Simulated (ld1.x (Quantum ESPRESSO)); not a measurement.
Pseudopotential generation for Bi (Z = 83): RRKJ, LDA (PZ), fully relativistic.

| Quantity | Value |
| --- | --- |
| Element | Bi (Z = 83) |
| Generator | ld1.x (Quantum ESPRESSO) 7.5 |
| Type | norm-conserving RRKJ (Kleinman–Bylander form) |
| Functional | LDA (PZ) |
| Relativity | fully relativistic |
| Frozen core | [Kr] 4d10 4f14 |
| Valence charge | 23 |
| Reference configuration | 5s2 5p6 5d10 6s2 6p1 (charge +2) |
| Partial waves | 5s (bound): rc 0.95 bohr; 5d (bound): rc 1.30 bohr; 5p (bound): rc 1.30 bohr |
| Local potential | the p channel |
| Core correction | none |
| rho0 | 0.005 |

Open shells are filled in proportion to 2j + 1 (rel_dist='average').

Occupied shells without a wave of their own: 6p, 6s. They enter only through the test configuration that unscreens the potential.

All-electron outer shells of the reference configuration (LDA (PZ), scalar-relativistic, ld1.x):

| shell | level (eV) | outermost node (bohr) | outermost maximum (bohr) |
| --- | --- | --- | --- |
| 5s | -175.70 | 0.44 | 0.77 |
| 4f | -170.67 | – | 0.34 |
| 5p | -113.61 | 0.48 | 0.86 |
| 5d | -44.72 | 0.51 | 1.03 |
| 6s | -31.12 | 0.98 | 1.83 |
| 6p | -19.55 | 1.14 | 2.27 |

Does this generation succeed?

No. ld1.x (Quantum ESPRESSO) 7.5 stopped with "run_pseudo: Errors in PS-KS equation": the pseudo-atom solver did not find the valence states with the expected number of nodes, which is the usual sign of a ghost state. Before that it printed "Warning: n=2, l=0 expected 1 nodes, found 2".

The calculation behind this lasted 1.6 s of wall time on one thread (processor not recorded).
